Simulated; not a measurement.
Coulomb parameter of the 5f shell of the uranium ion U3+ in the model configuration [Rn] 5f1 6d2, as a second difference U = [E(n + 1) + E(n - 1) - 2 E(n)] / (1)^2 with all orbitals relaxed. "Bare": the charge of the atom changes with n. "Screened": the 6d shell takes up the change at fixed total charge, which measures U(5f,5f) + U(6d,6d) - 2 U(5f,6d). Calculated with a radial shooting solver on a logarithmic mesh with Libxc functionals: scalar-relativistic Kohn-Sham, PBE, spin-unpolarised, spherical densities, finite nucleus; Fermi nuclear charge, rms radius 5.8571 fm. Estimate both.

Answer. U(bare) = 14.105 eV, U(screened by 6d) = 2.427 eV, against the Slater integral F0(5f,5f) = 18.977 eV with frozen orbitals.

Timing: 5 timed runs behind this took 0.16 to 0.17 s of wall time each (median 0.16 s), on one thread (processor not recorded).
